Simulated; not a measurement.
Reaction (cleavage of the Si–Al bond): `[CH3][AlH][SiH2]S[SiH3]` + CH₃OH → `CO[SiH2]S[SiH3]` + `[CH3][AlH2]`

Program: an electronic-structure code. Geometries: PBE0-D4/def2-TZVP. ΔE: electronic, gas phase. CCSD(T)/CBS is the MP2 limit (def2-TZVPP, def2-QZVPP) plus CCSD(T) − MP2 in def2-TZVPP, frozen cores. This one scheme is used for every species. Functionals use def2-TZVPP. B3LYP here is the variant with VWN-RPA as its local correlation; programs differ in this. Each species was taken in one conformer, which may not be the lowest. Close contacts that the SMILES don't draw, and that count in the energies: H···Al 1.98 Å in `[CH3][AlH][SiH2]S[SiH3]`.

```json
{"level": "r2SCAN-D4", "ΔE (kJ/mol)": "-70.3"}
{"level": "B3LYP-D4", "ΔE (kJ/mol)": "-82.7"}
{"level": "PBE-QIDH", "ΔE (kJ/mol)": "-70.5"}
{"level": "revPBE", "ΔE (kJ/mol)": "-53.8"}
{"level": "r2SCANh", "ΔE (kJ/mol)": "-71.8"}
{"level": "RPA@PBE/def2-TZVPP", "ΔE (kJ/mol)": "-79.2"}
{"level": "CCSD/def2-SVP", "ΔE (kJ/mol)": "-80.7"}
{"level": "HF/def2-QZVPP", "ΔE (kJ/mol)": "-119.9"}
```

(1) What does CCSD(T)/CBS give? (Estimate.)

Largest T1 diagnostic among the species: 0.012.

Results:

(1) The program gave: -76.9 kJ/mol. The listed levels differ from it by 6.6, -5.8, 6.4, 23.1, 5.1, -2.3, -3.8, -43.0 kJ/mol.

The D4 term adds +4.5 kJ/mol with B3LYP and +2.5 kJ/mol with PBE0; it sums over pairs of atoms, weighted by their polarisabilities, and B3LYP, whose exchange is more repulsive, gets the larger term. In def2-TZVPP, CCSD(T) changes the Hartree–Fock value by +40.7 kJ/mol (the triples alone add +5.8 kJ/mol) and MP2 changes it by +33.1 kJ/mol. From BLYP to BHLYP (50 % exact exchange), in def2-TZVPP and without D4, ΔE moves by −13.5 kJ/mol.

CCSD(T)/CBS has its own doubt, a few kJ/mol and more with outer-core shells, so smaller differences from it don't rank the levels.

Wall-clock times of runs on species here (6 to 14 atoms): CCSD(T)/def2-SVP single point (4 runs), 0.55 to 7 s each on 2 to 4 threads; r2SCAN-D4/def2-TZVPP single point (4 runs), 2.3 to 7 s each on 2 to 4 threads; MP2/def2-QZVPP single point (2 runs), 33 s each on 4 threads; CCSD(T)/def2-QZVPP single point (2 runs), 87 s to 6.2 min each on 2 threads. The processor was Arm Neoverse V2 (where recorded). Some hosts were shared with other jobs. The program was a development build.
